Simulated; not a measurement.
Basis-set extrapolation for `CC#C[SiH3]` (PBE0-D4/def2-TZVP geometry, frozen core, the Gaussian-basis code of the program). Multiplicity 1, RHF reference.

```json
{"": "HF", "def2-TZVPP": "-406.037823", "def2-QZVPP": "-406.051858"}
{"": "MP2 correlation", "def2-TZVPP": "-0.600789", "def2-QZVPP": "-0.640050"}
{"": "CCSD(T) correlation", "def2-TZVPP": "-0.669036", "def2-QZVPP": "not run"}
```

Energies in hartree. Use E(X) = E(∞) + A·exp(−7.88·√X) for Hartree–Fock and E(X) = E(∞) + B·X^(−2.97) for correlation, with X = 3 and 4, and add CCSD(T) minus MP2 of the smaller set to the MP2 limit.

What is the CCSD(T) energy at the basis-set limit?

HF limit: -406.051858 + (-0.014035) × 0.13774 = -406.05379. MP2 limit: -0.640050 + (-0.039261) × 0.74074 = -0.66913. Higher-order term: -0.669036 − (-0.600789) = -0.06825. Total: -406.79117 hartree, 52.9 kcal/mol below CCSD(T)/def2-TZVPP.

Wall-clock times of runs on this molecule (10 atoms): PBE0-D4/def2-TZVPP single point, 3.3 s; PBE0-D4/def2-TZVP vibrational analysis, 2.7 min. They ran on 2 threads of Arm Neoverse V1. The hosts were shared with other jobs. The program was a development build.
